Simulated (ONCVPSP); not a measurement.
## Logarithmic derivatives: cerium (Ce), ONCV

ONCVPSP 4.0.1 input, shortened (lines: element, Z, core and valence counts, functional; n l f; lmax; l rc ep ncon nbas qcut; lloc lpopt rc5 dvloc0; l nproj debl; icmod fcfact rcfact), PBEsol, scalar-relativistic:

```
  Ce 58.00    9    5  -116133      upf
    1    0    2.00
    2    0    2.00
    2    1    6.00
    3    0    2.00
    3    1    6.00
    3    2   10.00
    4    0    2.00
    4    1    6.00
    4    2   10.00
    4    3    1.00
    5    0    2.00
    5    1    6.00
    5    2    2.00
    6    0    1.00
    3
    0    2.85    0.00    4    7    4.60
    1    2.70    0.00    5    9    5.90
    2    2.80    0.00    4    8    3.20
    3    1.05    0.00    3    7   17.80
    4    5    0.70    0.00
    0    2    1.60
    1    1    1.10
    2    1    1.90
    3    2    3.80
    0    0.00    0.00
```

The phase is arctan(r·R′/R) of the radial function R(r), unwrapped; energies in Ha, scanned from -3 to 5 Ha. A pole is an energy at which the radial function vanishes at the test radius. The pseudo phase is shifted by a multiple of π to meet the all-electron one at the reference energy, and phase errors are pseudo minus all-electron; the curves can meet again beyond the range given. Levels narrower than the energy grid can be missing from the lists of poles.

```csv
channel,radius (bohr),reference energy (Ha),"poles, all-electron","poles, pseudo",unbroken range about the reference energy with phases within 0.05 rad,phase error 1 Ha above the reference energy (rad)
s,2.89,-0.12,"-1.37, 1.68","-1.37, 0.75, 1.78",below 0.7,-3.094
p,2.74,-0.80,"-0.60, 2.79","-0.60, 2.01, 4.89",below 0.2,-0.045
d,2.84,-0.08,"0.46, 3.63","0.46, 3.66",below 1.4,+0.006
f,1.07,-0.14,2.23,2.23,the whole range,+0.000
```

Note: ghosts flagged at negative energy: s at -571.9 eV, p at -341.2 eV, d at -88.9 eV; GHOST(+) flagged for s at 21.3 eV. A true bound ghost makes a file unfit for plane-wave use.

Phases in the s channel:

```
E (Ha)  all-electron   pseudo
 -2.98         1.382    1.382
 -2.76         1.369    1.369
 -2.54         1.354    1.354
 -2.32         1.333    1.333
 -2.10         1.303    1.303
 -1.88         1.250    1.250
 -1.66         1.082    1.082
 -1.44        -1.348   -1.348
 -1.22        -1.733   -1.733
 -1.00        -1.832   -1.832
 -0.78        -1.918   -1.919
 -0.56        -2.036   -2.036
 -0.34        -2.245   -2.245
 -0.12        -2.704   -2.704
  0.10        -3.538   -3.540
  0.32        -4.115   -4.122
  0.54        -4.369   -4.386
  0.76        -4.498   -4.907
  0.98        -4.577   -7.691
  1.20        -4.631   -7.756
  1.42        -4.673   -7.800
  1.64        -4.707   -7.835
  1.86        -4.739   -7.865
  2.08        -4.770   -7.894
  2.30        -4.804   -7.924
  2.52        -4.845   -7.957
  2.74        -4.901   -7.998
  2.96        -4.988   -8.055
  3.18        -5.160   -8.146
  3.40        -5.635   -8.329
  3.62        -6.768   -8.843
  3.84        -7.356   -9.970
  4.06        -7.554  -10.512
  4.28        -7.648  -10.701
  4.50        -7.703  -10.792
  4.72        -7.740  -10.847
  4.94        -7.768  -10.883
```

Run time: the ONCVPSP run behind this took 5.7 s (wall time) on one thread (processor not recorded).
